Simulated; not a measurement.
Computed with frozen-core CCSD(T)/cc-pVTZ // B3LYP-D3(BJ)/def2-TZVP.

Input:
```yaml
crystal:
  periodic: [false, false, false]
  atoms:
    - { symbol: C, position_ang: [1.006764, -0.19361, -1.078102] }
    - { symbol: C, position_ang: [0.129016, 0.006735, -0.190295] }
    - { symbol: C, position_ang: [-0.823871, 0.195928, 0.820316] }
    - { symbol: H, position_ang: [1.798157, -0.935191, -0.945838] }
    - { symbol: H, position_ang: [0.991603, 0.379223, -2.00978] }
    - { symbol: H, position_ang: [-0.502685, -0.53955, 1.593812] }
    - { symbol: H, position_ang: [-0.764692, 1.181797, 1.289776] }
    - { symbol: H, position_ang: [-1.834293, -0.095331, 0.520111] }
basis:
  gaussian: { orbitals: cc-pVTZ }
correlation:
  method: ccsd_t
total_charge: 1
```

Output:

```
WARN dft: RAYON_NUM_THREADS=2 ignored (pool sized by the plan → 2); use --threads N
Functional definition: HF
895 factors; integrals over basis functions are off by at most 9.2e-4 eV
mean field evaluation 1: about -3158.9998 eV, gradient 3.4e1 eV
mean field evaluation 2: about -3159.0034 eV, gradient 3.4e1 eV
mean field evaluation 4: about -3162.1514 eV, gradient 2.8e0 eV
mean field evaluation 8: about -3162.2179 eV, gradient 1.0e-1 eV
mean field evaluation 16: about -3162.2075 eV, gradient 8.6e-1 eV
mean field -3162.21801611 eV, -116.2093686635 hartree, gradient 2.1e-6 eV, S^2 0.000000; 0 other end points of the search recorded, 0 dependent functions left out
3 core orbitals not correlated
reference -3162.21801611 eV, -116.2093686635 hartree; 8, 8 occupied and 149, 149 virtual orbitals, 895 factors
second order -12.43627692 eV of doubles, -0.00000000 eV of singles
cycle   1  -12.92614820 eV  change   -4.9e-1 eV  update   8.8e-2
cycle   2  -13.28875706 eV  change   -3.6e-1 eV  update   2.8e-2
cycle   3  -13.37750949 eV  change   -8.9e-2 eV  update   1.7e-2
cycle   4  -13.37003323 eV  change    7.5e-3 eV  update   5.2e-3
cycle   5  -13.36816918 eV  change    1.9e-3 eV  update   2.0e-3
cycle   6  -13.36796114 eV  change    2.1e-4 eV  update   6.3e-4
cycle   7  -13.36772910 eV  change    2.3e-4 eV  update   1.7e-4
cycle   8  -13.36775013 eV  change   -2.1e-5 eV  update   7.2e-5
cycle   9  -13.36775883 eV  change   -8.7e-6 eV  update   2.4e-5
cycle  10  -13.36774711 eV  change    1.2e-5 eV  update   1.1e-5
perturbative correction -0.58447854 eV, -0.0214791902 hartree
Total energy: -3176.17024176 eV, -116.7221034990 hartree
```

Cost: about 20 core-seconds (a rough figure).
